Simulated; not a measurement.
Isolated molecules relaxed with PBE0-D4/def2-TZVP; ΔE leaves out vibrations. CCSD(T)/CBS adds triple-zeta CCSD(T) − MP2 to the extrapolated MP2 energy (def2 sets, frozen cores). Functionals use def2-TZVPP. HSE06 is defined as in plane-wave codes. For Ge outer-core shells are correlated without core-valence functions, which leaves a few kJ/mol of doubt a bond. Scalar relativity is left out up to krypton. Each species was taken in one conformer, which may not be the lowest.

Consider the substitution at a C–C bond: `C=C=C(C)Cl` + `[CH3][GeH]([SH])[Cl]` → `C[S][GeH]([CH3])[Cl]` + `C=C=CCl`.

Is it downhill or uphill in electronic energy at CCSD(T)/CBS, and by how much? (An estimate is asked.)

Computed: Uphill: ΔE = +8.6 kcal/mol.

What do these levels give: PBE-D4, PBE0-D4, r2SCANh-D4, r2SCAN, HSE06, RPA@PBE/def2-TZVPP, HF/def2-SVP, MP2/def2-SVP, MP2/def2-TZVPP, MP2/def2-QZVPP, HF/CBS(def2), CCSD/CBS(def2)? (Best estimate.)

The calculation gave: PBE-D4 8.4, PBE0-D4 8.7, r2SCANh-D4 9.0, r2SCAN 9.0, HSE06 8.8, RPA@PBE/def2-TZVPP 8.6, HF/def2-SVP 11.4, MP2/def2-SVP 12.6, MP2/def2-TZVPP 9.4, MP2/def2-QZVPP 9.2, HF/CBS(def2) 8.9, CCSD/CBS(def2) 8.6 kcal/mol.

Largest T1 diagnostic among the species: 0.012.

Leaving LDA and LC-ωPBE aside and taking each functional with its dispersion term where it has one, the values, not all of them listed here, spread over 1.3 kcal/mol, from BLYP-D4 to B97M-V. LDA lies +1.9 kcal/mol from PBE without D4. At CCSD(T), def2-SVP lies +3.5 kcal/mol from the extrapolated value and def2-TZVPP +0.4 kcal/mol. From BLYP to BHLYP (50 % exact exchange), in def2-TZVPP and without D4, ΔE moves by +0.8 kcal/mol.

Wall times of runs on species here (7 to 12 atoms): BLYP-D4/def2-TZVPP single point (4 runs), 1.1 to 3.3 s each on 2 to 4 threads, plus one NVIDIA H100 GPU for one of the runs; CCSD(T)/def2-QZVPP single point, 5.9 min on one NVIDIA H100 GPU, with 3 threads. They ran on various AMD EPYC and Arm Neoverse processors (where recorded). Some hosts and some GPUs were shared, so the times are rough. The program was a development build.
